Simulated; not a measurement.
Correlation energies from several functionals, in hartree. Species: K+ [Ar]; Pb2+ [Hg]; Mn [Ar] 3d5 4s2; Cf97+ 1s1. Calculated with a radial shooting solver on a logarithmic mesh with Libxc functionals: non-relativistic Kohn-Sham, exchange-only LDA, spin-polarised, spherical densities, point nucleus. Every spin shell is full or empty, so the densities are truly spherical. Functionals are evaluated on that one density, not self-consistently.

PW92: K+ -1.4692; Pb2+ -8.4586; Mn -2.0491; Cf97+ -0.083262
PZ: K+ -1.4667; Pb2+ -8.4662; Mn -2.0383; Cf97+ -0.084347
PBE: K+ -0.72221; Pb2+ -4.9769; Mn -1.0388; Cf97+ -0.0059638
PBEsol: K+ -0.83818; Pb2+ -5.5688; Mn -1.2018; Cf97+ -0.0085664
LYP: K+ -0.77164; Pb2+ -4.3959; Mn -1.0828; Cf97+ 0
PW91: K+ -0.79020; Pb2+ -5.3403; Mn -1.1342; Cf97+ -0.013165
AM05: K+ -1.3360; Pb2+ -7.9753; Mn -1.8764; Cf97+ -0.072509
OP (B88): K+ -0.74795; Pb2+ -4.3129; Mn -1.0345; Cf97+ 0
revTPSS: K+ -0.74312; Pb2+ -5.0158; Mn -1.0650; Cf97+ 0
r2SCAN: K+ -0.71594; Pb2+ -5.0261; Mn -1.0647; Cf97+ 0
B95: K+ -0.84754; Pb2+ -6.1929; Mn -1.2305; Cf97+ 0
Tao-Mo: K+ -0.66790; Pb2+ -4.8683; Mn -0.97918; Cf97+ 0

Time and hardware: 4 timed runs behind this took 0.03 to 0.2 s of wall time each, on one thread (processor not recorded).
